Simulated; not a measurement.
Someone proposes this structure and relaxes it. Ga(Me)2 (intended: SMILES [CH3][Ga][CH3]), positions of Ga1 and C2 exchanged.

```xyz
9

Ga     1.4330     0.2013    -1.1580
C      0.7241    -0.1093     0.8613
H      2.1474    -0.5686    -1.4573
H      1.9087     1.1757    -1.2726
H      0.5686     0.1543    -1.8249
C     -1.4110    -0.1989     1.1818
H     -1.8133    -1.0682     0.6537
H     -1.8849     0.6995     0.7769
H     -1.6727    -0.2857     2.2392
```
Charge 0, spin multiplicity 2.

Method: PBE/def2-TZVP, unrestricted.

After 30 energy evaluations the energy has fallen by 385.7 kcal/mol and it rearranges, SMILES C[CH][GaH2]. Against the start: No longer counted as bonds: Ga1–H4 (1.09 → 2.66 Å). Newly counted as bonds: C2–H4 (2.76 → 1.10 Å), C2–C6 (2.16 → 1.49 Å). The end point (Cs): minimum.

Final geometry:
Bonds (Å): Ga1–C2 1.946, Ga1–H3 1.576, Ga1–H5 1.580, C2–H4 1.098, C2–C6 1.487, C6–H7 1.099, C6–H8 1.108, C6–H9 1.108; angles (°): C2–Ga1–H3 120.0, C2–Ga1–H5 118.0, H3–Ga1–H5 122.1, Ga1–C2–H4 119.4, Ga1–C2–C6 126.2, H4–C2–C6 114.4, C2–C6–H7 113.4, C2–C6–H8 111.2, C2–C6–H9 111.2, H7–C6–H8 108.0, H7–C6–H9 108.0, H8–C6–H9 104.7.

Another start of this set ends 26.9 kcal/mol lower at this level (the intended structure, SMILES [CH3][Ga][CH3]; Cs). At the end point <S²> = 0.75. Bonds are judged by distance (1.2 times the sum of covalent radii, 1.32 for bridging hydrogen, 1.5 where pieces are held stiffly; atoms across a flat four-ring of two O, N, S or halogen bridges, and doubly bridged s-block atoms, are not joined).
